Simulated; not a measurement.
Reactions of C7H14O (`C[C@H]1CC[C@H](O)CC1`).

Isolated molecules relaxed with PBE0-D4/def2-TZVP; ΔE leaves out vibrations. CCSD(T)/CBS is the MP2 limit (def2-TZVPP, def2-QZVPP) plus CCSD(T) − MP2 in def2-TZVPP, frozen cores. This one scheme is used for every species, atoms too. For atomizations the MP2-based limit and the directly extrapolated one differ by several kJ/mol either way, and by 10 to 25 for some Ge, Se and Sn compounds, so smaller differences from it don't rank the levels. Functionals use def2-TZVPP. B3LYP here is the variant with VWN-RPA as its local correlation; programs differ in this. Open shells (•) are unrestricted, without spin–orbit coupling. Spin–orbit coupling would lower the free atoms: a little for C, O. Each species was taken in one conformer, which may not be the lowest.

| reaction | CCSD(T)/CBS(def2) (kJ/mol) |
| --- | --- |
| `C[C@H]1CC[C@H](O)CC1` + CH₄ → `C[C@H]1CC[C@H](C)CC1` + H₂O | ? |
| `C[C@H]1CC[C@H](O)CC1` → 7 C• + 14 H• + O• | 9047 |
| `C[C@H]1CC[C@H](O)CC1` → `[CH2]` (triplet) + `OC1CCCCC1` | 443 |
| `C[C@H]1CC[C@H](O)CC1` → `CCCC(=O)CCC` | 30 |
| `C[C@H]1CC[C@H](O)CC1` → `CCCCCCC=O` | 61 |

Problem. Fill in the missing values. (An estimate is asked.)

Solution. Computed: `C[C@H]1CC[C@H](O)CC1` + CH₄ → `C[C@H]1CC[C@H](C)CC1` + H₂O: -32.9 kJ/mol.

Largest T1 diagnostic: 0.012, for `CCCC(=O)CCC`.

Wall times of runs on species here (3 to 24 atoms): PBE0-D4/def2-TZVP vibrational analysis (3 runs), 0.8 to 1.9 s each on 2 threads; CCSD(T)/def2-TZVPP single point (8 runs), 0.3 to 65 s each on 2 to 4 threads, plus one NVIDIA H100 GPU for 5 of the runs. The processor was AMD EPYC 7R13 (where recorded). Some hosts and some GPUs were shared, so the times are rough. The program was a development build.
